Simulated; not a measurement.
Values are calculated unless marked as measured or tabulated.
The praseodymium ion Pr3+, configuration [Xe] 4f1.5 5f0.5 (fractional occupations, a model configuration).

Level of theory: non-relativistic Kohn-Sham, r2SCAN, spin-polarised, spherical densities, point nucleus; open shells are filled with parallel spins first (spin-orbit coupling, left out, can overturn this in heavy ions); meta-GGA in the generalised Kohn-Sham scheme; relativity is left out, which matters for an element this heavy (a radial shooting solver on a logarithmic mesh with Libxc functionals).

Energy parts (eV):
part                      energy
total                 -242785.92
kinetic                242709.85
electron-nucleus      -573160.49
Hartree                 93315.08
exchange-correlation    -5650.36

Orbitals (lengths in bohr, moments of r in powers of bohr):
orbital,occ.,eigenvalue (eV),<r>,<1/r>
1s up,1,-39792.90,0.02574,58.46
1s down,1,-39792.90,0.02574,58.46
2s up,1,-6260.616,0.1101,13.53
2s down,1,-6260.622,0.1101,13.53
2p up,3,-5925.263,0.09354,13.53
2p down,3,-5925.266,0.09354,13.53
3s up,1,-1385.770,0.2869,5.046
3s down,1,-1385.052,0.2868,5.047
3p up,3,-1239.936,0.2770,4.970
3p down,3,-1239.268,0.2769,4.972
3d up,5,-969.1940,0.2483,4.847
3d down,5,-968.6934,0.2482,4.848
4s up,1,-306.5576,0.6511,2.133
4s down,1,-304.8571,0.6510,2.133
4p up,3,-251.0195,0.6698,2.039
4p down,3,-249.2994,0.6698,2.039
4d up,5,-153.5599,0.7177,1.837
4d down,5,-151.8151,0.7180,1.836
4f up,1.5,-39.6425,0.9249,1.375
4f down,0,-37.9967,0.9328,1.368
5s up,1,-66.9935,1.518,0.8639
5s down,1,-66.2407,1.528,0.8568
5p up,3,-51.0894,1.665,0.7810
5p down,3,-50.4607,1.674,0.7750
5d up,0,-27.1098,2.164,0.5958
5d down,0,-26.3656,2.125,0.6044
5f up,0.5,-10.7234,4.599,0.2679
6s up,0,-21.2891,3.484,0.3657
6s down,0,-19.3533,3.431,0.3808

The highest occupied level is 5f up at -10.723 eV. The configuration is held as typed, so some empty levels lie below it. Virial ratio -V/T = 2.00031. Spin moment in Bohr magnetons: 2. Summed over all electrons, <r^2> = 48.98 bohr^2, which gives a Langevin (diamagnetic) susceptibility term of -38.8 x 10^-6 cm^3/mol.

Time and hardware: the calculation behind this took 0.19 s (wall time) on one thread (processor not recorded).
